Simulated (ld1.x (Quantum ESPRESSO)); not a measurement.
Scattering properties, PAW potential for Es (Z = 99)

Es, PAW, made with ld1.x (Quantum ESPRESSO) 7.5 (revPBE, scalar-relativistic). Core [Xe] 4f14, reference 5d10 5f11 6s2 6p6 6d0 7s1.5 7p0 (charge +0.5). Waves: 6s (bound): rcut 1.65, rcutus 2.25 bohr; 7s (bound): rcut 1.65, rcutus 2.25 bohr; 6p (bound): rcut 2.15, rcutus 2.50 bohr; 7p (bound, empty): rcut 2.15, rcutus 2.50 bohr; 5d (bound): rcut 1.00, rcutus 1.25 bohr; 6d (bound, empty): rcut 1.00, rcutus 1.25 bohr; 5f (bound): rcut 1.35, rcutus 1.70 bohr; 5f channel at -0.1 Ry: rcut 1.35, rcutus 1.70 bohr. Local part: all-electron potential smoothed inside 2.40 bohr (lloc = -1). Core correction: a·sin(br)/r model core, default radius (core density twice the valence density). Augmentation charge: BESSEL, radius 1.00 bohr.

The phase is arctan(r·u′/u) with u = r·R(r), unwrapped; energies in Ry, scanned from -12 to 5 Ry. A pole is an energy at which the radial function vanishes at the test radius. The pseudo phase is shifted by a multiple of π to meet the all-electron one at the reference energy, and phase errors are pseudo minus all-electron; the curves can meet again beyond the range given. Levels narrower than the energy grid can be missing from the lists of poles.

Q: For each channel, where are the poles, and over which energies does the pseudopotential scatter like the atom?

A:

| channel | radius (bohr) | reference energy (Ry) | poles, all-electron | poles, pseudo | unbroken range about the reference energy with phases within 0.05 rad | phase error 1 Ry above the reference energy (rad) |
| --- | --- | --- | --- | --- | --- | --- |
| s | 2.71 | -0.48 | -4.45, 2.94 | -4.45, 2.97 | the whole range | +0.001 |
| p | 2.71 | -0.21 | -1.73 | -1.74, 4.87 | -2.1 to 1.1 | -0.013 |
| d | 2.71 | -0.24 | 1.14 | 1.15 | below 3.6 | +0.001 |
| f | 2.71 | -0.57 | -0.48, 4.67 | -0.48, 4.75 | the whole range | -0.000 |

The ghost test of this file was not conclusive. Its overlap operator is not positive definite in a basis up to 400 Ry (lowest eigenvalue p -0.47), so the file is unfit for use: the generalised eigenproblem breaks down once the basis is large enough, and its test numbers describe a broken file.

Phases in the d channel:

| E (Ry) | all-electron | pseudo |
| --- | --- | --- |
| -12.00 | 1.463 | 1.463 |
| -11.52 | 1.460 | 1.460 |
| -11.04 | 1.458 | 1.458 |
| -10.56 | 1.455 | 1.455 |
| -10.08 | 1.452 | 1.452 |
| -9.60 | 1.449 | 1.449 |
| -9.12 | 1.446 | 1.446 |
| -8.64 | 1.442 | 1.442 |
| -8.16 | 1.438 | 1.438 |
| -7.68 | 1.434 | 1.434 |
| -7.20 | 1.429 | 1.429 |
| -6.72 | 1.424 | 1.424 |
| -6.24 | 1.418 | 1.418 |
| -5.76 | 1.411 | 1.411 |
| -5.28 | 1.403 | 1.403 |
| -4.80 | 1.393 | 1.394 |
| -4.32 | 1.383 | 1.383 |
| -3.84 | 1.369 | 1.369 |
| -3.36 | 1.352 | 1.352 |
| -2.88 | 1.330 | 1.330 |
| -2.40 | 1.300 | 1.300 |
| -1.92 | 1.254 | 1.255 |
| -1.44 | 1.177 | 1.177 |
| -0.96 | 1.009 | 1.009 |
| -0.48 | 0.440 | 0.440 |
| 0.00 | -0.920 | -0.919 |
| 0.48 | -1.379 | -1.379 |
| 0.96 | -1.534 | -1.532 |
| 1.44 | -1.619 | -1.617 |
| 1.92 | -1.685 | -1.681 |
| 2.40 | -1.750 | -1.743 |
| 2.88 | -1.833 | -1.820 |
| 3.36 | -1.968 | -1.936 |
| 3.84 | -2.267 | -2.170 |
| 4.32 | -3.115 | -2.798 |
| 4.80 | -4.027 | -3.812 |

Time and hardware: the run behind this took 1.5 s of wall time on one thread (processor not recorded).
